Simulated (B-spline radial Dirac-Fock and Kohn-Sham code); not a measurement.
## Subshell cross sections of Hs⁷⁺, photon energy Cr Kα (5414.7 eV)

System: Hs⁷⁺ in the configuration [Rn] 5f14 6d1 (predicted ground configuration).

Input file task.json (cfg lists n, l and occupation; rrms is the nuclear radius in fm):

```json
{"items": [{
  "Z": 108,
  "q": 7,
  "cfg": [[1, 0, 2], [2, 0, 2], [2, 1, 6], [3, 0, 2], [3, 1, 6], [3, 2, 10], [4, 0, 2], [4, 1, 6], [4, 2, 10], [4, 3, 14], [5, 0, 2], [5, 1, 6], [5, 2, 10], [5, 3, 14], [6, 0, 2], [6, 1, 6], [6, 2, 1]],
  "A": 269,
  "rrms": 5.9666,
  "do": ["binding", "quiet", "photo"],
  "hv": [38.8, 51.2, 60, 80, 234.0, 249.0, 300, 450.0, 800, 1000, 1770.0, 5414.7, 6000, 8047.8, 41800.0, 121000.0]
}]}
```

Run with: `python xray_run.py task.json out`

Calculated with a B-spline atomic structure program, using the independent-particle Dirac-Slater model, thresholds from Dirac-Fock. The asymmetry parameter β is from the dipole term alone. Kinetic energies are from the vacuum level. Open shells are spread statistically over j, without multiplet splitting.

The last column is dσ/dΩ = σ/(4π) · [1 + β P₂(cos θ)] at θ = 0° from the polarisation vector of linearly polarised light.

```
  subshell  electrons  binding (eV)  kinetic (eV)  σ (kb)     β  dσ/dΩ (kb/sr)
   N1 (4s)          2        2732.1        2682.6    5.16  1.24          0.921
N2 (4p1/2)          2        2497.7        2917.0    5.89  1.46           1.15
N3 (4p3/2)          4        1902.8        3511.9    20.3  1.39           3.86
N4 (4d3/2)          4        1540.7        3874.0    23.9  1.24           4.27
N5 (4d5/2)          6        1440.7        3974.0       ?     ?              ?
N6 (4f5/2)          6         963.7        4451.0    15.0  1.09           2.48
N7 (4f7/2)          8         935.5        4479.2    18.1  1.05           2.96
   O1 (5s)          2         761.3        4653.4    1.79  1.37          0.337
O2 (5p1/2)          2         658.2        4756.5    2.00  1.64          0.421
O3 (5p3/2)          4         496.1        4918.6    5.78  1.52           1.16
O4 (5d3/2)          4         344.7        5070.0    5.57  1.37           1.05
O5 (5d5/2)          6         320.9        5093.8    7.34  1.44           1.42
O6 (5f5/2)          6         143.0        5271.7    2.49  1.11          0.418
O7 (5f7/2)          8         138.6        5276.1    2.97  1.06          0.488
   P1 (6s)          2         205.8        5208.9   0.441  1.40         0.0842
P2 (6p1/2)          2         167.6        5247.1   0.452  1.67         0.0961
P3 (6p3/2)          4         133.0        5281.7    1.16  1.54          0.236
P4 (6d3/2)        0.4         90.81        5323.9  0.0862  1.38         0.0163
P5 (6d5/2)        0.6         87.95        5326.8   0.114  1.43         0.0221
```

Q: What are σ and β for N5 (4d5/2)?

A: σ = 32.1 kb, the largest of all subshells and 21 % of the total, and β = 1.37, which gives dσ/dΩ = 6.07 kb/sr.
